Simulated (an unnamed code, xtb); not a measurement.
# C3HN3O: 4 structures ranked

4 gas-phase structures of C3HN3O, from a drawn sample of its isomers (lower ones may exist). Each was relaxed with GFN2-xTB:

A. `N#Cc1nnco1`, a singlet
B. `C#CC1=NON=N1`, a singlet
C. `N#Cc1ncon1`, a singlet
D. `N#Cc1ncno1`, a singlet

Q: Make a reasoned guess at their ranking by r2SCAN-D4/def2-SVP//GFN2-xTB single-point energy.

A: Calculated order at r2SCAN-D4/def2-SVP//GFN2-xTB: A (0.000), C (0.209), D (0.262), B (2.950) eV.

Energies above the lowest of each column, in eV; the last columns are at r2SCAN-D4/def2-SVP geometries and were run for some of them only (a dash: not run or not comparable):

```
structure  GFN2-xTB  HF/STO-3G  r2SCAN-D4/def2-SVP//GFN2-xTB  r2SCAN-D4/def2-SVP  CCSD(T)/def2-SVP + ΔMP2/def2-TZVPP
        A     0.000      0.032                         0.000               0.000                               0.000
        C     0.484      0.000                         0.209               0.209                               0.213
        D     0.518      0.072                         0.262               0.262                               0.288
        B     2.788      2.577                         2.950                   –                                   –
```

CCSD(T)/def2-SVP + ΔMP2/def2-TZVPP puts A lowest of those it was run on; HF/STO-3G picks C. Frequencies (r2SCAN-D4/def2-SVP) were run for A, C, D alone. ΔMP2 is the change of the MP2 energy from the smaller to the larger basis.

Over these structures GFN2-xTB departs from r2SCAN-D4/def2-SVP//GFN2-xTB by 0.173 eV on average once a common shift is removed. The r2SCAN-D4/def2-SVP//GFN2-xTB energy: about 1.6 s on a shared host (unnamed code, xtb 6.7.1).

Hardware for the timed runs behind this: 2 threads of Intel Xeon at 2.7 GHz. The machines were shared, and the unnamed code was a development build.
